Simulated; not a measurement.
Calculated with an electronic-structure code (gas phase, PBE0-D4/def2-TZVP geometries, no zero-point term in ΔE). CCSD(T)/CBS adds triple-zeta CCSD(T) − MP2 to the extrapolated MP2 energy (def2 sets, frozen cores). DFT in def2-TZVPP. B3LYP here is the variant with VWN-RPA as its local correlation; programs differ in this. def2 core potentials past Kr. For Sn outer-core shells are correlated without core-valence functions, which leaves a few kJ/mol of doubt a bond. Each species was taken in one conformer, which may not be the lowest.

Consider the redistribution: `C[SiH](O)[SnH3]` + `C=C[SiH2]N[SiH2]O` → `C[SiH](O)N[SiH2]O` + `C=C[SiH2][SnH3]`.

```tsv
level	ΔE (kJ/mol)	difference from CCSD(T)/CBS
PBE-D4	-33.2	-0.2
PBE0-D4	-34.0	-1.0
B3LYP-D4	-32.0	1.0
ωB97X-V	-33.4	-0.4
B2PLYP	-34.3	-1.3
PBE	-34.6	-1.6
r2SCAN	-35.8	-2.8
PBE0	-35.3	-2.3
B3LYP	-34.1	-1.1
HF/def2-TZVPP	-34.4	-1.4
MP2/def2-TZVPP	-34.3	-1.3
SCS-MP2/def2-TZVPP	-33.3	-0.3
CCSD/def2-TZVPP	-35.3	-2.3
CCSD(T)/def2-TZVPP	-35.3	-2.3
SCS-MP2/def2-QZVPP	-31.9	1.1
MP2/CBS(def2)	-32.1	0.9
CCSD(T)/CBS	-33.0	0
```

Largest T1 diagnostic among the species: 0.013.

CCSD(T)/CBS has its own doubt, a few kJ/mol and more with outer-core shells, so smaller differences from it don't rank the levels.

Wall times of runs on species here: PBE0-D4/def2-TZVP relaxation (4 runs), 23 to 68 s each. They ran on 2 to 4 threads of various AMD EPYC, Arm Neoverse and Intel Xeon processors, plus one NVIDIA H100 GPU for 2 of the runs. Shared hosts and GPUs; development build.
